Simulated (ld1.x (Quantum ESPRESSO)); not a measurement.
# Bk (Z = 97): one change to a TM potential, before and after

* Element: Bk (Z = 97)
* Generator: ld1.x (Quantum ESPRESSO) 7.5
* Type: norm-conserving Troullier–Martins (Kleinman–Bylander form)
* Functional: PBE
* Relativity: scalar-relativistic
* Frozen core: [Rn]
* Valence charge: 11
* Reference configuration: 5f9 6d0 7s2 7p0
* Partial waves: 7s (bound): rc 2.65 bohr; 7p (bound, empty): rc 3.10 bohr; 6d (bound, empty): rc 4.20 bohr; 5f (bound): rc 1.35 bohr
* Local potential: the f channel
* Core correction: Bessel-smoothed model core inside 0.70 bohr

Change: all radii but the core radius scaled by about 1.26 (s 3.32, p 3.90, d 5.28, f 1.70 bohr).

Cutoffs: the cutoffs (Ry, on a coarse ladder) from which the occupation-weighted sum of valence levels, in a spherical-Bessel basis at the reference potential, stays within 10 and 1 mRy of its value at 400 Ry; they do not see the model core or the augmentation charge, which bear on the density cutoff. Errors are all-electron minus pseudo energies relative to the spin-unpolarised reference configuration.

What does the change do?

The potential gets softer (140 Ry and 160 Ry → 110 Ry and 160 Ry); the bound ghosts move from d, p, s to p, s; the number of tests that count goes from 7 to 5; of the 5 tests that both files solve, the error grows in 1 and shrinks in 0 by more than 15 % and 0.3 meV (median size 52.5 → 57.7 meV). A larger radius leaves more room for a smooth pseudo-wave, so fewer plane waves are needed.

```csv
quantity,base,changed
"cutoff, loose",140 Ry,110 Ry
"cutoff, tight",160 Ry,160 Ry
loose cutoff by channel (10 mRy a level),"s 8 Ry, f 120 Ry","s 6 Ry, f 100 Ry"
bound ghosts,"s, p, d","s, p"
"tests counted (converged, no solver errors)",7 of 7,5 of 7
"error for 5f9 6d0 7s1 7p0, meV [ΔE 6.52 eV]",-14,-15
"error for 5f9 6d0 7s0 7p0, meV [ΔE 18.70 eV]",-86,-88
"error for 5f8 6d0 7s0 7p0, meV [ΔE 43.31 eV]",-898,-851
"error for 5f9 6d0 7s0 7p1, meV [ΔE 10.72 eV]",-52,-58
"error for 5f9 6d0 7s1 7p1, meV [ΔE 3.19 eV]",-11,-13
```

Base: These tests converged, but a pseudo level misses the all-electron one widely, so the file describes the atom poorly there or has found another state: 5f8 6d0 7s0 7p0: empty 6d by 2.8 eV (a node warning on the way). Changed file: Tests not counted: 5f9 6d0.5 7s1.5 7p0 (solver errors, printed error -647 meV); 5f9 6d1 7s0 7p0 (solver errors, printed error -3.6 eV). A true bound ghost makes a file unfit for plane-wave use even where its test errors are small: the radial tests pick states by their node count and pass the ghost by. Where a test does run into it, the solver fails or the error is huge.

Of two timed runs behind this, the shorter took 2.9 s of wall time and the longer 3.9 s, on one thread (processor not recorded).
